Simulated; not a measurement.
Consider the ligand exchange at the Si–C bond: `[SiH3]C1=C(Cl)B1` + `[CH3][Ge][OH]` → `[CH3][Ge][O][SiH3]` + `ClC1=CB1`.

Computed with an electronic-structure code on PBE0-D4/def2-TZVP structures; ΔE is electronic, products minus reactants. CBS: MP2 limit from def2 TZ/QZ plus the TZ coupled-cluster correction, frozen cores. Functionals use def2-TZVPP. HSE06 is defined as in plane-wave codes. For Ge outer-core shells are correlated without core-valence functions, which leaves a few kJ/mol of doubt a bond. Scalar relativity is left out up to krypton. Each species was taken in one conformer, which may not be the lowest.

| species | HSE06 energy (Eh) |
| --- | --- |
| `[SiH3]C1=C(Cl)B1` | -852.73211 |
| `[CH3][Ge][OH]` | -2192.40149 |
| `[CH3][Ge][O][SiH3]` | -2483.00665 |
| `ClC1=CB1` | -562.15398 |

**Question.** Work out ΔE.

**Answer.** ΔE = (-2483.00665) + (-562.15398) − (-852.73211) − (-2192.40149) = -0.02703 Eh = -71.0 kJ/mol. CCSD(T)/CBS gives -79.0 kJ/mol.

**Question.** What do rigid-rotor, harmonic-oscillator terms from PBE0-D4/def2-TZVP frequencies (298.15 K, 1 bar) make of the CCSD(T)/CBS value? (Estimate.)

**Answer.** The calculation gave: ΔZPE = +0.3 kJ/mol, ΔH = -78.8 kJ/mol, ΔS = -3 J/(mol·K), ΔG = -77.9 kJ/mol. Modes under 50 cm⁻¹ make the entropy rough.

Largest T1 diagnostic among the species: 0.014.

From PBE to PBE0 (25 % exact exchange), in def2-TZVPP and without D4, ΔE moves by −6.7 kJ/mol. In def2-TZVPP, CCSD(T) changes the Hartree–Fock value by +19.4 kJ/mol (the triples alone add +3.2 kJ/mol) and MP2 changes it by +18.7 kJ/mol. At CCSD(T), def2-SVP lies +4.2 kJ/mol from the extrapolated value and def2-TZVPP −0.0 kJ/mol.

Wall-clock times of runs on species here (6 to 10 atoms): PBE0-D4/def2-TZVPP single point (4 runs), 1.8 to 11 s each; PBE0-D4/def2-TZVP vibrational analysis (4 runs), 34 s to 7.9 min each. They ran on 2 threads of Arm Neoverse V2 or Intel Xeon at 2.5 GHz (where recorded). Some hosts were shared, so the times are rough. The program was a development build.
